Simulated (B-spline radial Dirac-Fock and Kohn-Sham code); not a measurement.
## The N5-O23O23 Auger spectrum of Am⁵⁺

System: the Am⁵⁺ ion, [Rn] 5f4.

Method: Dirac-Fock energy differences between relaxed states, corrected for Breit and QED terms. Computed with a B-spline atomic structure program. The two-hole levels come from diagonalising the Coulomb interaction among the jj configurations; intensities are independent-particle Coulomb rates. Kinetic energies are from the vacuum level. Correlation and solid-state effects are left out. Open outer shells are spectators and are not coupled to the holes.

```
kinetic energy (eV)  J  leading jj holes (weight)  leading LS term (weight)  intensity (%)
              140.7  0                O2O2 (1.00)                ³P0 (0.63)            5.8
              210.6  2                O2O3 (1.00)                ¹D2 (0.69)           70.6
              213.5  1                O2O3 (1.00)                ³P1 (1.00)            2.3
              275.3  0                O3O3 (1.00)                ¹S0 (0.63)            1.4
              281.0  2                O3O3 (1.00)                ³P2 (0.69)           19.9
```

The strongest line, by its leading LS label ¹D2, lies at 210.6 eV. The mean weight of the leading component is 1.00 in jj and 0.73 in LS coupling, so jj labels describe these levels better.
